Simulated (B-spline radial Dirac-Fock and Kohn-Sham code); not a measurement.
The M5-N67N67 Auger spectrum of Pa

System: the free protactinium atom, configuration 1s2 2s2 2p6 3s2 3p6 3d10 4s2 4p6 4d10 4f14 5s2 5p6 5d10 5f4 6s2 6p6 6d1 (an excited configuration).

Input file task.json (cfg lists n, l and occupation; rrms is the nuclear radius in fm):

```json
{"items": [{
  "Z": 91,
  "q": 0,
  "cfg": [[1, 0, 2], [2, 0, 2], [2, 1, 6], [3, 0, 2], [3, 1, 6], [3, 2, 10], [4, 0, 2], [4, 1, 6], [4, 2, 10], [4, 3, 14], [5, 0, 2], [5, 1, 6], [5, 2, 10], [5, 3, 4], [6, 0, 2], [6, 1, 6], [6, 2, 1]],
  "A": 231,
  "rrms": 5.6995,
  "do": ["binding", "quiet", "double"]
}]}
```

Run with: `python xray_run.py task.json out`

Calculated with an atomic code on a B-spline grid, using relaxed Dirac-Fock hole states (ΔSCF) with Breit and QED corrections and a finite nucleus. The two-hole levels come from diagonalising the Coulomb interaction among the jj configurations; intensities are independent-particle Coulomb rates. Kinetic energies are from the vacuum level. No correlation. Open outer shells are spectators and are not coupled to the holes.

```tsv
kinetic energy (eV)	J	leading jj holes (weight)	leading LS term (weight)	intensity (%)
2667.0	0	N6N6 (0.91)	¹S0 (0.72)	0.3
2678.9	2	N6N6 (0.91)	¹D2 (0.48)	1.0
2683.9	4	N6N6 (0.99)	³H4 (0.65)	0.6
2684.7	1	N6N7 (1.00)	³P1 (1.00)	0.3
2686.3	6	N6N7 (0.97)	¹I6 (0.96)	43.4
2688.0	2	N6N7 (0.85)	³P2 (0.57)	1.3
2689.6	0	N7N7 (0.91)	³P0 (0.72)	0.4
2692.7	3	N6N7 (1.00)	³F3 (1.00)	2.7
2693.1	4	N6N7 (0.99)	³F4 (0.36)	6.6
2694.9	5	N6N7 (1.00)	³H5 (1.00)	9.2
2697.7	2	N7N7 (0.94)	¹D2 (0.51)	3.6
2702.8	4	N7N7 (1.00)	³F4 (0.60)	9.2
2704.3	6	N7N7 (0.97)	³H6 (0.96)	21.1
```

The strongest line, by its leading LS label ¹I6, lies at 2686.3 eV. The mean weight of the leading component is 0.96 in jj and 0.73 in LS coupling, so jj labels describe these levels better.
